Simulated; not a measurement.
Reaction (formal loss of a carbene): `BCB(C)C` → `BB(C)C` + `[CH2]` (triplet)

Program: an electronic-structure code. Geometries: PBE0-D4/def2-TZVP. ΔE: electronic, gas phase. CCSD(T)/CBS adds triple-zeta CCSD(T) − MP2 to the extrapolated MP2 energy (def2 sets, frozen cores). This one scheme is used for every species. DFT in def2-TZVPP. Triplets are unrestricted, without spin–orbit coupling. One conformer a species, not always the lowest.

`BCB(C)C`:

Z-matrix (Å, degrees):
```
C
B 1 1.585
B 1 1.542 2 105.8
H 1 1.092 2 110.9 3 123.3
H 1 1.097 2 105.2 3 -115.4
C 2 1.565 1 120.5 3 71.9
C 2 1.566 1 119.2 3 -107.7
H 3 1.199 1 120.5 2 -77.9
H 3 1.199 1 121.2 2 98.8
H 6 1.092 2 115.4 1 14.1
H 6 1.094 2 112.1 1 140.2
H 6 1.100 2 107.1 1 -105.0
H 7 1.100 2 106.7 1 -81.0
H 7 1.094 2 113.3 1 34.8
H 7 1.093 2 114.5 1 161.4
```

`BB(C)C`:

Cartesian coordinates in Å:
```
B -0.743 1.522 0.562
B -0.055 0.113 0.042
C 0.021 -0.236 -1.492
C 0.545 -0.923 1.064
H -1.924 1.626 0.758
H -0.098 2.514 0.770
H -0.027 0.609 -2.181
H -0.868 -0.853 -1.693
H 0.884 -0.860 -1.743
H 1.617 -0.682 1.125
H 0.489 -1.956 0.705
H 0.158 -0.874 2.083
```

`[CH2]` (triplet):

Z-matrix (Å, degrees):
```
C
H 1 1.079
H 1 1.079 2 134.9
```

Task: Is it downhill or uphill in electronic energy at CCSD(T)/CBS, and by how much? (Best estimate.)

Result: the program gave: Uphill: ΔE = +123.8 kcal/mol.

Task: What do these levels give: PBE-D4, r2SCAN-D4, ωB97M-V, PBE0, MP2/def2-QZVPP, SCS-MP2/def2-QZVPP? (Estimate.)

Result: the program gave: PBE-D4 124.2, r2SCAN-D4 118.3, ωB97M-V 125.0, PBE0 121.0, MP2/def2-QZVPP 127.3, SCS-MP2/def2-QZVPP 126.5 kcal/mol.

Largest T1 diagnostic among the species: 0.011.

From PBE to PBE0 (25 % exact exchange), in def2-TZVPP and without D4, ΔE moves by −1.3 kcal/mol. The D4 term adds +2.9 kcal/mol with B3LYP and +1.6 kcal/mol with PBE0; it sums over pairs of atoms, weighted by their polarisabilities, and B3LYP, whose exchange is more repulsive, gets the larger term.

B3LYP here is the variant with VWN-RPA as its local correlation; programs differ in this.

Wall times of runs on species here (3 to 15 atoms): PBE-D4/def2-TZVPP single point (3 runs), 0.5 to 3 s each on 2 to 4 threads; r2SCAN-D4/def2-TZVPP single point (3 runs), 0.91 to 5.5 s each on 2 to 4 threads; CCSD(T)/def2-QZVPP single point, 5.5 s on 2 threads; wB97M-V/def2-TZVPP single point (3 runs), 1.6 to 14 s each on 2 to 4 threads; MP2/def2-QZVPP single point (2 runs), 22 to 35 s each on 2 to 4 threads; CCSD(T)/def2-TZVPP single point (3 runs), 1 s to 15 min each on 2 to 4 threads. They ran on various AMD EPYC and Arm Neoverse processors. The hosts were shared with other jobs. The program was a development build.
